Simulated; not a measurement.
Reactions of C2H9InN2 (`C[CH2][In]([NH2])[NH2]`).

Program: an electronic-structure code. Geometries: PBE0-D4/def2-TZVP. ΔE: electronic, gas phase. CBS: MP2 limit from def2 TZ/QZ plus the TZ coupled-cluster correction, frozen cores. This one scheme is used for every species, atoms too. For atomizations the MP2-based limit and the directly extrapolated one differ by several kJ/mol either way, and by 10 to 25 for some Ge, Se and Sn compounds, so smaller differences from it don't rank the levels. DFT in def2-TZVPP. B3LYP here is the variant with VWN-RPA as its local correlation; programs differ in this. Open shells (•) are unrestricted, without spin–orbit coupling. Spin–orbit coupling would lower the free atoms: a little for C; strongly for In. Elements past krypton have def2 core potentials. Bonds to In are less sure, by a few kJ/mol each and by 10 to 20 or more in all where they break to atoms, as the def2 sets lack core-valence functions. Each species was taken in one conformer, which may not be the lowest.

```tsv
reaction	HF/CBS(def2) (kJ/mol)	B3LYP-D4 (kJ/mol)	CCSD/CBS(def2) (kJ/mol)
`C[CH2][In]([NH2])[NH2]` + CH₃OH → `C[O][In]([NH2])[NH2]` + `CC`	-58	-52	-47
`C[CH2][In]([NH2])[NH2]` + `[OH][Al]([OH])[F]` → `C[O][Al]([OH])[F]` + `[CH3][In]([NH2])[NH2]`	28	39	47
`C[CH2][In]([NH2])[NH2]` + `C[O][In]([F])[Cl]` → `C[O][In]([NH2])[NH2]` + `C[CH2][In]([F])[Cl]`	-25	-31	-27
`C[CH2][In]([NH2])[NH2]` + NH₃ → `[NH2][In]([NH2])[NH2]` + `CC`	-43	-30	-30
`C[CH2][In]([NH2])[NH2]` + `CCC` → `C[CH2][In]([NH2])[CH](C)C` + NH₃	68	45	46
`C[CH2][In]([NH2])[NH2]` + HCl → `C[CH2][In]([NH2])[Cl]` + NH₃	-145	-132	-128
`C[CH2][In]([NH2])[NH2]` → 2 C• + 9 H• + In• + 2 N•	3337	4772	4722
`C[CH2][In]([NH2])[NH2]` + H₂S → `[NH2][In]([NH2])[SH]` + `CC`	-136	-120	-116
`C[CH2][In]([NH2])[NH2]` + H₂ → `[CH3][In]([NH2])[NH2]` + CH₄	-103	-85	-85
`C[CH2][In]([NH2])[NH2]` + H₂O → `[NH2][In]([NH2])[OH]` + `CC`	-68	-56	-51
```

Q: Give the CCSD(T)/CBS values in the same order. (Best estimate.)

A: Computed: -47, 49, -27, -29, 43, -126, 4794, -115, -81, -50 kJ/mol.

Largest T1 diagnostic: 0.016, for `C[O][In]([F])[Cl]`.

Wall times of runs on species here (2 to 21 atoms): PBE0-D4/def2-TZVPP single point (21 runs), 0.05 to 23 s each on 2 to 4 threads, plus one NVIDIA H100 GPU for 2 of the runs; B3LYP-D4/def2-TZVPP single point (21 runs), 0.1 to 23 s each on 2 to 4 threads, plus one NVIDIA H100 GPU for 2 of the runs; CCSD(T)/def2-TZVPP single point (21 runs), 0.1 s to 22 min each on 2 to 4 threads, plus one NVIDIA H100 GPU for 3 of the runs; PBE0-D4/def2-TZVP vibrational analysis (19 runs), 0.15 s to 7.2 min each on 2 to 4 threads. They ran on various AMD EPYC, Arm Neoverse and Intel Xeon processors (where recorded). Some hosts and some GPUs were shared, and the program was a development build.
